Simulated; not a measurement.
Consider the formal exchange of groups at the Si–C bond: `C[SiH2]C1[SiH2][SiH2]1` + `C1=NCO1` → `C[SiH2]C1N=CO1` + `C1[SiH2][SiH2]1`.

Gas-phase electronic energies from the program, PBE0-D4/def2-TZVP geometries. CCSD(T)/CBS is the MP2 limit (def2-TZVPP, def2-QZVPP) plus CCSD(T) − MP2 in def2-TZVPP, frozen cores. Functionals use def2-TZVPP. B3LYP here is the variant with VWN-RPA as its local correlation; programs differ in this. One conformer a species, not always the lowest. Close contacts that the SMILES don't draw, and that count in the energies: H···Si 1.62 Å in `C[SiH2]C1[SiH2][SiH2]1`.

`C[SiH2]C1[SiH2][SiH2]1`:

Cartesian coordinates in Å:
```
C -0.513 -1.932 -0.699
Si 0.525 -0.520 -1.350
C 0.394 0.975 -0.247
Si -1.453 1.542 0.175
Si 0.494 0.796 1.564
H -0.151 -2.283 0.271
H -1.557 -1.627 -0.584
H -0.483 -2.776 -1.392
H 1.947 -0.956 -1.467
H 0.062 -0.152 -2.719
H 1.000 1.812 -0.597
H -1.016 2.893 0.741
H -1.105 0.937 1.815
H 0.675 -0.555 2.145
H 1.180 1.845 2.345
```

`C1=NCO1`:

```xyz
7

C    -0.275    0.614   -0.788
N     0.594    0.887    0.108
C     0.250   -0.433    0.626
O    -0.721   -0.622   -0.458
H    -0.648    1.160   -1.649
H    -0.247   -0.432    1.596
H     1.048   -1.174    0.566
```

`C[SiH2]C1N=CO1`:

Cartesian coordinates in Å:
```
C 0.587 -1.783 0.956
Si 0.937 -0.368 -0.205
C -0.282 1.041 0.164
N -1.669 0.718 -0.176
C -1.529 1.622 -1.071
O -0.270 2.078 -0.891
H 1.231 -2.636 0.733
H -0.453 -2.100 0.856
H 0.759 -1.493 1.995
H 0.723 -0.742 -1.626
H 2.320 0.152 -0.029
H -0.170 1.512 1.144
H -2.184 2.001 -1.850
```

`C1[SiH2][SiH2]1`:

Cartesian coordinates in Å:
```
C 0.925 0.000 0.348
Si -0.780 0.811 0.538
Si -0.231 -0.811 -0.918
H 1.728 0.622 -0.042
H 1.272 -0.621 1.171
H -0.879 2.230 0.125
H -1.507 0.519 1.795
H -0.578 -2.231 -0.674
H 0.051 -0.520 -2.343
```

Is it downhill or uphill in electronic energy at CCSD(T)/CBS, and by how much? (Best estimate.)

Computed: Downhill: ΔE = -0.10 eV.

What do these levels give: PBE-D4, r2SCAN-D4, B3LYP-D4, ωB97M-V, B2PLYP, PBE, PBE0, B3LYP, HF/def2-TZVPP, CCSD(T)/def2-TZVPP, HF/def2-QZVPP, MP2/CBS(def2)? (Best estimate.)

The program gave: PBE-D4 -0.09, r2SCAN-D4 -0.19, B3LYP-D4 -0.11, ωB97M-V -0.03, B2PLYP -0.18, PBE -0.16, PBE0 -0.17, B3LYP -0.23, HF/def2-TZVPP -0.26, CCSD(T)/def2-TZVPP -0.08, HF/def2-QZVPP -0.26, MP2/CBS(def2) -0.12 eV.

Largest T1 diagnostic among the species: 0.015.

In def2-TZVPP, CCSD(T) changes the Hartree–Fock value by +0.18 eV (the triples alone add +0.02 eV) and MP2 changes it by +0.17 eV. The D4 term adds +0.12 eV with B3LYP and +0.07 eV with PBE0; it sums over pairs of atoms, weighted by their polarisabilities, and B3LYP, whose exchange is more repulsive, gets the larger term.

Wall-clock times of runs on species here (7 to 15 atoms): PBE0-D4/def2-TZVPP single point (4 runs), 1.8 to 6.5 s each on 2 to 4 threads, plus one NVIDIA H100 GPU for one of the runs; r2SCAN-D4/def2-TZVPP single point (4 runs), 2.6 to 11 s each on 2 to 4 threads, plus one NVIDIA H100 GPU for one of the runs; B97M-V/def2-TZVPP single point (3 runs), 6 to 28 s each on 2 to 4 threads; wB97M-V/def2-TZVPP single point (4 runs), 6 to 25 s each on 2 to 4 threads, plus one NVIDIA H100 GPU for one of the runs; PBE0-D4/def2-TZVP relaxation (4 runs), 15 to 78 s each on 2 to 4 threads, plus one NVIDIA H100 GPU for one of the runs; PBE0-D4/def2-TZVP vibrational analysis (3 runs), 62 s to 9.8 min each on 2 to 4 threads. They ran on various AMD EPYC and Arm Neoverse processors (where recorded). Some hosts and some GPUs were shared with other jobs. The program was a development build.
